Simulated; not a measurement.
Program: an electronic-structure code. Geometries: PBE0-D4/def2-TZVP. ΔE: electronic, gas phase. CBS: MP2 limit from def2 TZ/QZ plus the TZ coupled-cluster correction, frozen cores. This one scheme is used for every species. Functionals use def2-TZVPP. For Ge outer-core shells are correlated without core-valence functions, which leaves a few kJ/mol of doubt a bond. Scalar relativity is left out up to krypton. One conformer a species, not always the lowest.

Reaction (ligand exchange at a Ge–N bond): `[CH3][GeH2]/[N]=C\O` + `C[SiH2]O` → `C[SiH2][O][GeH2][CH3]` + `N=CO`

`[CH3][GeH2]/[N]=C\O`:

Cartesian coordinates in Å:
```
C 1.963 -0.591 0.288
Ge 0.460 0.638 0.304
N -1.057 -0.361 0.649
C -2.094 -0.384 -0.055
O -2.383 0.286 -1.190
H 1.987 -1.141 1.229
H 1.855 -1.302 -0.531
H 2.902 -0.050 0.167
H 0.370 1.391 -1.059
H 0.571 1.688 1.420
H -2.949 -1.012 0.209
H -1.625 0.838 -1.432
```

`C[SiH2]O`:

Cartesian coordinates in Å:
```
C -1.107 0.284 -0.264
Si 0.498 -0.540 0.199
O 1.819 0.352 -0.235
H -1.952 -0.359 -0.001
H -1.150 0.479 -1.338
H -1.236 1.233 0.262
H 0.652 -1.827 -0.522
H 0.503 -0.795 1.669
H 1.974 1.174 0.230
```

`C[SiH2][O][GeH2][CH3]`:

Z-matrix (Å, degrees):
```
C
Si 1 1.866
H 1 1.094 2 111.2
H 1 1.093 2 111.1 3 120.7
H 1 1.094 2 110.4 3 -119.4
O 2 1.635 1 111.8 3 -62.8
H 2 1.493 1 108.7 3 59.1
H 2 1.487 1 110.0 3 178.0
Ge 6 1.780 2 133.3 1 64.1
C 9 1.942 6 107.6 2 -98.2
H 9 1.544 6 107.9 2 22.8
H 9 1.537 6 105.8 2 141.4
H 10 1.091 9 110.1 6 62.7
H 10 1.092 9 110.5 6 -177.1
H 10 1.091 9 109.7 6 -57.1
```

`N=CO`:

Z-matrix (Å, degrees):
```
C
O 1 1.336
N 1 1.258 2 122.1
H 1 1.092 2 110.5 3 -180.0
H 2 0.968 1 106.6 3 -0.0
H 3 1.014 1 111.3 2 180.0
```

Question: Is it downhill or uphill in electronic energy at CCSD(T)/CBS, and by how much? (An estimate is asked.)

Answer: the program gave: Downhill: ΔE = -11.1 kcal/mol.

Question: What do these levels give: PBE-D4, r2SCAN-D4, PBE0-D4, ωB97X-V, ωB97M-V, r2SCAN, SCS-MP2/def2-TZVPP, CCSD/def2-TZVPP, HF/def2-QZVPP, SCS-MP2/def2-QZVPP, MP2/CBS(def2), CCSD/CBS(def2)? (An estimate is asked.)

Answer: The calculation gave: PBE-D4 -9.6, r2SCAN-D4 -11.0, PBE0-D4 -10.6, ωB97X-V -12.0, ωB97M-V -11.7, r2SCAN -10.8, SCS-MP2/def2-TZVPP -11.7, CCSD/def2-TZVPP -12.0, HF/def2-QZVPP -15.0, SCS-MP2/def2-QZVPP -11.7, MP2/CBS(def2) -10.4, CCSD/CBS(def2) -11.7 kcal/mol.

Largest T1 diagnostic among the species: 0.014.

From PBE to PBE0 (25 % exact exchange), in def2-TZVPP and without D4, ΔE moves by −1.0 kcal/mol. In def2-TZVPP, CCSD(T) changes the Hartree–Fock value by +3.3 kcal/mol (the triples alone add +0.7 kcal/mol) and MP2 changes it by +3.9 kcal/mol.

Wall-clock times of runs on species here (6 to 15 atoms): PBE0-D4/def2-TZVPP single point (4 runs), 0.85 to 6 s each on 2 to 4 threads, plus one NVIDIA H100 GPU for one of the runs; wB97X-V/def2-TZVPP single point (4 runs), 2.7 to 9.5 s each on 2 to 4 threads, plus one NVIDIA H100 GPU for one of the runs; PBE0-D4/def2-TZVP relaxation (4 runs), 8 to 85 s each on 2 to 4 threads, plus one NVIDIA H100 GPU for one of the runs; CCSD(T)/def2-QZVPP single point (2 runs), 12 s to 9.2 min each on 2 threads, plus one NVIDIA H100 GPU for one of the runs. They ran on various AMD EPYC and Arm Neoverse processors (where recorded). Some hosts and some GPUs were shared, and the program was a development build.
